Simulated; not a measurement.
C2H8OSSi can be A, `CSC(O)[SiH3]`, or B, `CSC[SiH2]O`.

Calculated with an electronic-structure code (gas phase, PBE0-D4/def2-TZVP geometries, no zero-point term in ΔE). CCSD(T)/CBS adds triple-zeta CCSD(T) − MP2 to the extrapolated MP2 energy (def2 sets, frozen cores). Functionals use def2-TZVPP. B3LYP here is the variant with VWN-RPA as its local correlation; programs differ in this. One conformer a species, not always the lowest.

A:

```xyz
13

C    -0.095   -0.553   -2.314
S     0.523   -1.056   -0.699
C    -0.079    0.282    0.313
O     0.648    1.472    0.030
Si    0.090   -0.254    2.132
H     0.296    0.430   -2.576
H    -1.186   -0.546   -2.332
H     0.268   -1.286   -3.036
H    -1.144    0.419    0.077
H     0.291    2.180    0.575
H    -0.083    0.972    2.962
H     1.436   -0.826    2.379
H    -0.965   -1.235    2.489
```

B:

Z-matrix (Å, degrees):
```
C
S 1 1.798
H 1 1.091 2 110.6
H 1 1.090 2 106.6 3 118.1
H 1 1.090 2 112.2 3 -122.8
C 2 1.813 1 100.9 3 61.9
Si 6 1.881 2 110.5 1 74.5
H 6 1.094 2 110.1 1 -52.9
H 6 1.094 2 105.1 1 -168.0
O 7 1.644 6 108.3 2 45.8
H 7 1.484 6 111.5 2 163.9
H 7 1.490 6 109.3 2 -76.0
H 10 0.964 7 112.6 6 -34.9
```

**Question.** Which isomer does CCSD(T)/CBS put lower? Give the gap. (Best estimate.)

**Answer.** The program gave: B, by 196.4 kJ/mol.

**Question.** Give E(B) − E(A) in kJ/mol with MP2/def2-TZVPP, r2SCAN-D4, CCSD(T)/def2-TZVPP, B2PLYP, CCSD/def2-TZVPP, PBE0-D4, B3LYP. (Best estimate.)

**Answer.** The calculation gave: MP2/def2-TZVPP -201.6, r2SCAN-D4 -192.6, CCSD(T)/def2-TZVPP -193.3, B2PLYP -194.2, CCSD/def2-TZVPP -195.3, PBE0-D4 -188.0, B3LYP -188.8. None reverses the order clearly.

Largest T1 diagnostic: 0.012.

From PBE to PBE0 (25 % exact exchange), in def2-TZVPP and without D4, E(B) − E(A) moves by −8.3 kJ/mol.

Wall times of runs on species here (13 atoms): PBE0-D4/def2-TZVPP single point (2 runs), 3.2 to 4.3 s each; r2SCAN-D4/def2-TZVPP single point (2 runs), 5 to 6.5 s each; PBE0-D4/def2-TZVP relaxation (2 runs), 36 to 76 s each; PBE0-D4/def2-TZVP vibrational analysis, 3.4 min; CCSD(T)/def2-TZVPP single point (2 runs), 3.7 to 4.8 min each. They ran on 4 threads of Arm Neoverse V1 or Arm Neoverse V2 (where recorded). Some hosts were shared, and the program was a development build.
